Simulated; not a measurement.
All-electron atom: W14+ in [Kr] 4d9 4f12 5s2 6s1 (not the ground configuration).

Calculated with a radial shooting solver on a logarithmic mesh with Libxc functionals: Dirac Kohn-Sham, RPBE, spin-unpolarised, spherical densities, finite nucleus; open shells fill j = l - 1/2 first; Fermi nuclear charge, rms radius 5.3658 fm.

Energy parts (hartree):
| part | energy |
|---|---|
| total | -16085.3463 |
| kinetic | 18124.7093 |
| electron-nucleus | -39489.1580 |
| Hartree | 5592.6972 |
| exchange-correlation | -313.5948 |

Orbitals (lengths in bohr, moments of r in powers of bohr; r(90%) holds 90 % of the orbital's charge):
| orbital | occ. | eigenvalue (hartree) | <r^2> | r(90%) |
|---|---|---|---|---|
| 1s1/2 | 2 | -2561.358 | 0.0004631 | 0.0334 |
| 2s1/2 | 2 | -451.5449 | 0.007061 | 0.120 |
| 2p1/2 | 2 | -432.4015 | 0.005041 | 0.106 |
| 2p3/2 | 4 | -382.6790 | 0.006240 | 0.116 |
| 3s1/2 | 2 | -112.8469 | 0.04607 | 0.295 |
| 3p1/2 | 2 | -104.3079 | 0.04226 | 0.286 |
| 3p3/2 | 4 | -93.54053 | 0.04882 | 0.307 |
| 3d3/2 | 4 | -79.15701 | 0.03783 | 0.279 |
| 3d5/2 | 6 | -76.81257 | 0.03963 | 0.285 |
| 4s1/2 | 2 | -32.12386 | 0.2242 | 0.639 |
| 4p1/2 | 2 | -28.56101 | 0.2300 | 0.653 |
| 4p3/2 | 4 | -26.00456 | 0.2626 | 0.697 |
| 4d3/2 | 4 | -20.12747 | 0.2791 | 0.732 |
| 4d5/2 | 5 | -19.64405 | 0.2903 | 0.747 |
| 4f5/2 | 6 | -12.18166 | 0.3326 | 0.837 |
| 4f7/2 | 6 | -12.08218 | 0.3389 | 0.845 |
| 5s1/2 | 2 | -12.42389 | 0.9700 | 1.31 |
| 6s1/2 | 1 | -6.67474 | 3.064 | 2.29 |

The highest occupied level is 6s1/2 at -181.63 eV. Summed over all electrons, <r^2> = 14.37 bohr^2, which gives a Langevin (diamagnetic) susceptibility term of -11.4 x 10^-6 cm^3/mol.

Time and hardware: the calculation behind this needed 0.14 s of wall time on one thread (processor not recorded).
